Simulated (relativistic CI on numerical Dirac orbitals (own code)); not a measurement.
# Radial parameters of Lv V

Computed by Dirac-Coulomb-Breit CI, KLI orbitals optimised for each configuration, QED by a radiative potential, valence Slater integrals scaled by 0.85, P86 correlation energy added to each configuration (own radial code, finite nucleus).

Slater integrals F^k, G^k are unscaled and averaged over j, outside the closed core [Rn] 5f14; ζ comes from projecting the Hamiltonian with its Breit term on Σ l·s of the shell.

- 6d10 7s 7p: G^1(7s,7p) = 49256, ζ(7p) = 56684 cm⁻¹; <r>(7s) = 1.853, <r^2>(7s) = 3.811, <r>(7p) = 2.401, <r^2>(7p) = 6.458 (bohr units).
- 6d10 7s 7d: G^2(7s,7d) = 8340.5, ζ(7d) = 2517.4 cm⁻¹; <r>(7s) = 1.836, <r^2>(7s) = 3.741, <r>(7d) = 3.455, <r^2>(7d) = 13.24 (bohr units).
- 6d9 7s2 7p: ζ(6d) = 17307, F^2(6d,7p) = 39265, G^1(6d,7p) = 19367, G^3(6d,7p) = 15633, ζ(7p) = 60683 cm⁻¹; <r>(6d) = 1.368, <r^2>(6d) = 2.113, <r>(7p) = 2.371, <r^2>(7p) = 6.292 (bohr units).

In this model ζ of a weakly bound d, f or g electron outside closed shells comes out too small, for d by up to a factor of two or three and at times with the wrong sign; that of an outer p electron is too small as well.

Averages of the first 10 configurations, taken without configuration mixing, which lowers the lowest level and can move excited configurations by several eV; other configurations of the list can lie among them:

| Configuration | Parity | States | Average energy above the lowest level (eV) |
| --- | --- | --- | --- |
| 6d10 7s2 | even | 1 | 0.3 |
| 6d10 7s 7p | odd | 12 | 18.8 |
| 6d10 7s 7d | even | 20 | 35.5 |
| 6d9 7s2 7p | odd | 60 | 26.7 |
| 6d9 7s2 6f | odd | 140 | 45.5 |
| 6d10 7s 7f | odd | 28 | 46.5 |
| 6d10 7s 8s | even | 4 | 33.8 |
| 6d10 7s 6f | odd | 28 | 36.8 |
| 6d10 7s 8p | odd | 12 | 39.9 |
| 6d10 7p2 | even | 15 | 39.5 |

Cost: the run behind this took 4.5 s (wall time) on one thread of Arm Neoverse N1. The host was shared, so the time is rough.
